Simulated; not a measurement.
Cn, 112 electrons, occupied as [Rn] 5f14 6d10 7s2 (a chosen configuration; the ground configuration is not known). Calculated with a radial shooting solver on a logarithmic mesh with Libxc functionals: scalar-relativistic Kohn-Sham, PBE, spin-polarised, spherical densities, point nucleus.

Local quantities along the radius. ELF = 1/(1 + alpha^2) is the electron localisation function; alpha = (tau - tau_W)/tau_unif compares the Pauli kinetic energy density with that of the uniform gas (summed over spins); r v_xc is r times the local exchange-correlation potential of spin up (hartree bohr); s = |grad rho|/(2 (3 pi^2)^(1/3) rho^(4/3)) is the reduced gradient. tau is taken from the large components.

r (bohr)     ELF     alpha   r v_xc       s
0.0004473  1.000  0.009052  -0.1647   1.474
0.0006111  1.000   0.01132  -0.1827   1.243
0.0008349  1.000   0.01453  -0.2052   1.067
0.001131   1.000   0.01915  -0.2331  0.9378
0.001546   0.999   0.02662  -0.2686  0.8434
0.002112   0.998   0.03934  -0.3104  0.7830
0.002885   0.996   0.06297  -0.3565  0.7540
0.003941   0.988    0.1115  -0.4033  0.7547
0.005385   0.953    0.2220  -0.4454  0.7801
0.007298   0.814    0.4783  -0.4768  0.8054
0.00997    0.494     1.013  -0.4991  0.7501
0.01362    0.331     1.422  -0.5273  0.5163
0.01861    0.490     1.020  -0.6366  0.3036
0.02542    0.725    0.6159  -0.7875  0.3153
0.03473    0.718    0.6273  -0.8766  0.4358
0.04707    0.434     1.142  -0.8814  0.4599
0.0643     0.408     1.203  -0.9717  0.2240
0.08784    0.682    0.6828   -1.207  0.2547
0.12       0.527    0.9469   -1.224  0.4172
0.1639     0.380     1.278   -1.245  0.2022
0.224      0.695    0.6628   -1.526  0.2621
0.3035     0.480     1.041   -1.390  0.5125
0.4147     0.391     1.248   -1.335  0.2233
0.5665     0.646    0.7406   -1.541  0.3245
0.774      0.464     1.075   -1.402  0.4788
1.057      0.492     1.016   -1.312  0.4673
1.433      0.550    0.9045   -1.241  0.5602
1.958      0.503    0.9944   -1.106  0.7413
2.675      0.418     1.181  -0.9042   1.146
3.654      0.208     1.948  -0.6291   2.153
4.992      0.034     5.291  -0.4535   4.994
6.819      0.001     27.94  -0.2304   15.74

On this mesh the ELF has minima near r = 0.014, 0.055, 0.14, 0.36, 0.90 bohr, which separate the shells, and maxima near 0.030 (0.76), 0.088 (0.68), 0.22 (0.69), 0.57 (0.65), 1.4 (0.55).

The run behind this took 0.51 s (wall time) on one thread (processor not recorded).
